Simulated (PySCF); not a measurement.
C6H18Al2, charge +2, singlet, geometry from GFN2-xTB of the parent state (such geometries of metal compounds can be far from the true shape) (a state made from the parent by changing its charge); R2SCAN/STO-3G in PySCF.

PySCF was given this input:
```python
from pyscf import gto, scf, dft

mol = gto.Mole()
mol.atom = '''
    Al    1.30599286   -0.08017043    0.01531952
    Al   -1.30736657    0.08023569    0.00588035
    C     0.00057268    1.71120232   -0.42557750
    H     0.86744926    2.19976684    0.04693203
    H    -0.82879450    2.41348977   -0.24263671
    H     0.18047921    1.76550910   -1.50893771
    C     1.89649840    0.01391851    1.91168288
    H     1.99810478   -0.96473637    2.39113939
    H     1.23044911    0.59948281    2.55325096
    H     2.88311713    0.48529869    1.98551552
    C     2.64066906   -0.01671190   -1.46120642
    H     3.37124156   -0.82816706   -1.36730248
    H     3.23062863    0.90714505   -1.45569230
    H     2.22105639   -0.10462188   -2.46943529
    C     0.00123207   -1.70726679   -0.44013061
    H    -0.86805000   -2.19964010    0.02397886
    H     0.82957574   -2.41122777   -0.25911420
    H    -0.17327223   -1.75234429   -1.52479733
    C    -1.90585777   -0.03170777    1.89851792
    H    -2.87645765   -0.53576786    1.96889671
    H    -2.04230282    0.94360784    2.37617745
    H    -1.22317578   -0.59380582    2.54360432
    C    -2.63190575    0.03050754   -1.48011790
    H    -3.22091924   -0.89390715   -1.48852803
    H    -2.20460380    0.12908879   -2.48414934
    H    -3.36391944    0.84032987   -1.38351006
'''
mol.basis = 'sto-3g'
mol.charge = 2
mol.verbose = 4
mol.build()

mf = dft.RKS(mol)
mf.xc = 'r2scan'
mf.kernel()
```

It wrote (shortened):

```
PySCF version 2.14.0

[INPUT] verbose = 4
[INPUT] num. atoms = 26
[INPUT] num. electrons = 78
[INPUT] charge = 2
[INPUT] spin (= nelec alpha-beta = 2S) = 0
[INPUT] symmetry False subgroup None
[INPUT] Mole.unit = angstrom
[INPUT] Symbol           X                Y                Z      unit          X                Y                Z       unit  Magmom
[...]
nuclear repulsion = 535.656794882621
number of shells = 46
number of NR pGTOs = 198
number of NR cGTOs = 66
basis = sto-3g
ecp = {}

******** <class 'pyscf.dft.rks.RKS'> ********
method = RKS
initial guess = minao
damping factor = 0
level_shift factor = 0
DIIS = <class 'pyscf.scf.diis.CDIIS'>
diis_start_cycle = 1
diis_space = 8
diis_damp = 0
SCF conv_tol = 1e-09
SCF conv_tol_grad = None
SCF max_cycles = 50
direct_scf = True
direct_scf_tol = 1e-13
XC library pyscf.dft.libxc version 7.1.2
    S. Lehtola, C. Steigemann, M. J. T. Oliveira, and M. A. L. Marques,  SoftwareX 7, 1–5 (2018)
XC functionals = r2scan
    J. W. Furness, A. D. Kaplan, J. Ning, J. P. Perdew, and J. Sun,  J. Phys. Chem. Lett. 11, 8208–8215 (2020)
    J. W. Furness, A. D. Kaplan, J. Ning, J. P. Perdew, and J. Sun,  J. Phys. Chem. Lett. 11, 9248–9248 (2020)
    J. W. Furness, A. D. Kaplan, J. Ning, J. P. Perdew, and J. Sun,  J. Phys. Chem. Lett. 11, 8208–8215 (2020)
    J. W. Furness, A. D. Kaplan, J. Ning, J. P. Perdew, and J. Sun,  J. Phys. Chem. Lett. 11, 9248–9248 (2020)
radial grids:
    Treutler-Ahlrichs [JCP 102, 346 (1995); DOI:10.1063/1.469408] (M4) radial grids

becke partition: Becke, JCP 88, 2547 (1988); DOI:10.1063/1.454033
pruning grids: <function nwchem_prune>
grids dens level: 3
symmetrized grids: False
atomic radii adjust function: <function treutler_atomic_radii_adjust>
small_rho_cutoff = 0
Set gradient conv threshold to 3.16228e-05
Initial guess from minao.
tot grids = 299616
init E= -714.975808403345
[...]
cycle= 1 E= -714.75131482529  delta_E= 0.224  |g|= 0.478  |ddm|= 5.64
[...]
cycle= 2 E= -714.586029916571  delta_E= 0.165  |g|= 0.68  |ddm|= 2.25
[...]
cycle= 3 E= -714.517656365715  delta_E= 0.0684  |g|= 0.647  |ddm|= 2.23
[...]
cycle= 4 E= -714.48447102033  delta_E= 0.0332  |g|= 0.655  |ddm|= 2.39
[...]
cycle= 5 E= -714.578123590408  delta_E= -0.0937  |g|= 0.586  |ddm|= 2.35
[...]
cycle= 6 E= -714.633761775737  delta_E= -0.0556  |g|= 0.452  |ddm|=  2.4
[...]
cycle= 7 E= -714.684763996535  delta_E= -0.051  |g|= 0.449  |ddm|= 2.15
[...]
cycle= 8 E= -714.806217629278  delta_E= -0.121  |g|= 0.22  |ddm|= 1.15
[...]
cycle= 9 E= -714.635984932785  delta_E= 0.17  |g|= 0.456  |ddm|= 1.31
[...]
cycle= 10 E= -714.723389460077  delta_E= -0.0874  |g|= 0.387  |ddm|= 0.54
[...]
cycle= 11 E= -714.803954999529  delta_E= -0.0806  |g|= 0.238  |ddm|= 0.535
[...]
cycle= 12 E= -714.831264640478  delta_E= -0.0273  |g|= 0.122  |ddm|= 0.546
[...]
cycle= 13 E= -714.83867720013  delta_E= -0.00741  |g|= 0.0573  |ddm|= 0.252
[...]
cycle= 14 E= -714.755655117779  delta_E= 0.083  |g|= 0.356  |ddm|= 1.32
[...]
cycle= 15 E= -714.833741838326  delta_E= -0.0781  |g|= 0.102  |ddm|= 1.16
[...]
cycle= 16 E= -714.815932410504  delta_E= 0.0178  |g|= 0.193  |ddm|= 0.715
[...]
cycle= 17 E= -714.839414253333  delta_E= -0.0235  |g|= 0.0459  |ddm|= 0.355
[...]
cycle= 18 E= -714.836518669036  delta_E= 0.0029  |g|= 0.0815  |ddm|= 0.299
[...]
cycle= 19 E= -714.840658703262  delta_E= -0.00414  |g|= 0.0132  |ddm|= 0.218
[...]
cycle= 20 E= -714.839675724893  delta_E= 0.000983  |g|= 0.0415  |ddm|= 0.0678
[...]
cycle= 21 E= -714.839695844475  delta_E= -2.01e-05  |g|= 0.0411  |ddm|= 0.00134
[...]
cycle= 22 E= -714.839067814237  delta_E= 0.000628  |g|= 0.0517  |ddm|= 0.0252
[...]
cycle= 23 E= -714.840536683514  delta_E= -0.00147  |g|= 0.0191  |ddm|= 0.0766
[...]
cycle= 24 E= -714.840759449567  delta_E= -0.000223  |g|= 0.00364  |ddm|= 0.0537
[...]
cycle= 25 E= -714.84076253405  delta_E= -3.08e-06  |g|= 0.00292  |ddm|= 0.0156
[...]
cycle= 26 E= -714.840767942735  delta_E= -5.41e-06  |g|= 0.000152  |ddm|= 0.00661
[...]
cycle= 27 E= -714.840767954867  delta_E= -1.21e-08  |g|= 7.46e-05  |ddm|= 0.000286
[...]
cycle= 28 E= -714.840767958492  delta_E= -3.62e-09  |g|= 2.01e-05  |ddm|= 0.000353
[...]
cycle= 29 E= -714.840767958694  delta_E= -2.01e-10  |g|= 1.15e-05  |ddm|= 8e-05
[...]
Extra cycle  E= -714.840766658219  delta_E= 1.3e-06  |g|= 0.00143  |ddm|= 0.00336
SCF not converged.
SCF energy = -714.840766658219
```

Convergence was not reached.
